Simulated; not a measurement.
Ra69+, configuration [Ar] 3d1.

Calculated with a radial shooting solver on a logarithmic mesh with Libxc functionals: scalar-relativistic Kohn-Sham, r2SCAN, spin-polarised, spherical densities, finite nucleus; open shells are filled with parallel spins first (spin-orbit coupling, left out, can overturn this in heavy ions); meta-GGA in the generalised Kohn-Sham scheme; Fermi nuclear charge, rms radius 5.7211 fm.

Energy parts (eV):
| part | energy |
|---|---|
| total | -530346.83 |
| kinetic | 632512.91 |
| electron-nucleus | -1210434.34 |
| Hartree | 53812.42 |
| exchange-correlation | -6237.82 |

Orbitals (lengths in bohr, moments of r in powers of bohr):
| orbital | occ. | eigenvalue (eV) | <r^2> | <r^4> | <1/r> |
|---|---|---|---|---|---|
| 1s up | 1 | -109880.6 | 0.0002963 | 2.474e-07 | 113.5 |
| 1s down | 1 | -109880.6 | 0.0002963 | 2.474e-07 | 113.5 |
| 2s up | 1 | -24682.61 | 0.004381 | 0.00003331 | 26.95 |
| 2s down | 1 | -24673.14 | 0.004379 | 0.00003327 | 26.96 |
| 2p up | 3 | -21686.96 | 0.003814 | 0.00002872 | 23.00 |
| 2p down | 3 | -21679.08 | 0.003811 | 0.00002867 | 23.00 |
| 3s up | 1 | -9612.331 | 0.02548 | 0.0009564 | 10.58 |
| 3s down | 1 | -9601.226 | 0.02551 | 0.0009588 | 10.57 |
| 3p up | 3 | -8744.243 | 0.02605 | 0.001032 | 9.462 |
| 3p down | 3 | -8733.139 | 0.02608 | 0.001035 | 9.451 |
| 3d up | 1 | -8074.659 | 0.02065 | 0.0007064 | 8.827 |
| 3d down | 0 | -8060.007 | 0.02069 | 0.0007091 | 8.821 |

The highest occupied level is 3d up at -8074.7 eV. The electron density at the nucleus is 4.827e+06 e/bohr^3 (large components only). For comparison, the ionisation energy in NIST's Atomic Spectra Database is 8250 eV (theoretical). In exact Kohn-Sham theory the highest level is minus the ionisation energy, but local and semilocal functionals leave it too shallow, through self-interaction and a potential that decays too fast; potentials with the right tail come closer. Spin moment in Bohr magnetons: 1. Summed over all electrons, <r^2> = 0.2603 bohr^2, which gives a Langevin (diamagnetic) susceptibility term of -0.206 x 10^-6 cm^3/mol. The spin density at the nucleus is -36.9 e/bohr^3 (1s -5.4, 2s -223.3, 3s 191.9). The density falls to 0.001 e/bohr^3 at r = 0.49 bohr.

Time and hardware: the calculation behind this took 0.13 s (wall time) on one thread (processor not recorded).
